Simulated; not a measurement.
The numbers below are computed, except where a source is named.
Problem. These are the eigenvalues of the occupied orbitals of an atom or ion with whole-number occupations (eV). Level of theory: scalar-relativistic Kohn-Sham, PBEsol, spin-polarised, spherical densities, finite nucleus; Fermi nuclear charge, rms radius of each element as measured or else 0.836 A^(1/3) + 0.57 fm (a radial shooting solver on a logarithmic mesh with Libxc functionals).

| orbital | eigenvalue |
|---|---|
| 1s down | -150288.3 |
| 1s up | -150288.2 |
| 2s up | -29601.38 |
| 2s down | -29601.33 |
| 2p up | -23650.60 |
| 2p down | -23650.55 |
| 3s up | -8004.295 |
| 3s down | -8003.279 |
| 3p up | -6389.832 |
| 3p down | -6388.746 |
| 3d up | -5206.791 |
| 3d down | -5205.916 |
| 4s up | -2439.110 |
| 4s down | -2438.453 |
| 4p up | -1913.091 |
| 4p down | -1912.511 |
| 4d up | -1461.977 |
| 4d down | -1461.318 |
| 4f up | -1012.868 |
| 4f down | -1011.871 |
| 5s up | -855.4910 |
| 5s down | -852.4850 |
| 5p up | -681.3296 |
| 5p down | -677.6805 |
| 5d up | -518.7065 |
| 5d down | -514.6828 |
| 6s up | -391.9563 |
| 6s down | -388.3568 |
| 5f up | -360.9305 |

Which element is it, and in what charge state? The configuration may be excited. Open shells, if any, are filled with parallel spins first.

Solution. Z = 102, nobelium, charge +18: No18+ in [Hg] 5f4. The list shows which subshells hold electrons but not how many an open one holds; the 1s level, -5523 hartree, gives Z - s = 105.1 by -(Z - s)^2/2, which with screening and relativity narrows Z to a few neighbours, and the depths of the outer levels then fix element, charge and occupations together.

Cost: the run behind this took 0.48 s of wall time on one thread (processor not recorded).
